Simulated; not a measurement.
Input file:

```yaml
crystal:
  periodic: [false, false, false]
  atoms:
    - { symbol: C, position_ang: [0.597231, -2.590104, -0.598703] }
    - { symbol: C, position_ang: [0.828478, -1.224232, 0.107304] }
    - { symbol: O, position_ang: [-0.154411, -0.274045, -0.412809] }
    - { symbol: Si, position_ang: [0.03407, 1.248026, 0.367545] }
    - { symbol: C, position_ang: [-1.181473, 2.36294, -0.522927] }
    - { symbol: O, position_ang: [-0.247931, 1.117559, 2.048768] }
    - { symbol: H, position_ang: [-0.41598, -2.960806, -0.39006] }
    - { symbol: H, position_ang: [0.711156, -2.477024, -1.685772] }
    - { symbol: H, position_ang: [1.326662, -3.330387, -0.240134] }
    - { symbol: H, position_ang: [1.878631, -0.89359, -0.083084] }
    - { symbol: H, position_ang: [0.735455, -1.369852, 1.21075] }
    - { symbol: H, position_ang: [1.398531, 1.737988, 0.282943] }
    - { symbol: H, position_ang: [-2.206546, 1.983032, -0.452606] }
    - { symbol: H, position_ang: [-0.929543, 2.436568, -1.586578] }
    - { symbol: H, position_ang: [-1.170085, 3.376365, -0.107092] }
    - { symbol: H, position_ang: [-1.227245, 0.834861, 2.106656] }
basis:
  gaussian: { orbitals: STO-3G }
hamiltonian:
  xc: r2scan
  dispersion: d4
md:
  timestep: 0.25
  n_steps: 195
  ensemble: nvt_langevin
  temperature: 50.0
  initial_velocities: maxwell_boltzmann
  seed: 974840
  friction: 0.001
scf:
  lower_state_search: "off"
```

Command:

```bash
$ dft run input.yaml --threads 1 --pin off --max-ram 2048MiB --backend cpu --events-out ev --progress --plain --runs-dir out
```

Hardware: 1 thread of Arm Neoverse V1, on a shared host.

Question: Roughly how long does this run take, and how much memory?

Answer: 13 min, with a peak of 0.22 GiB, for 196 ionic steps.
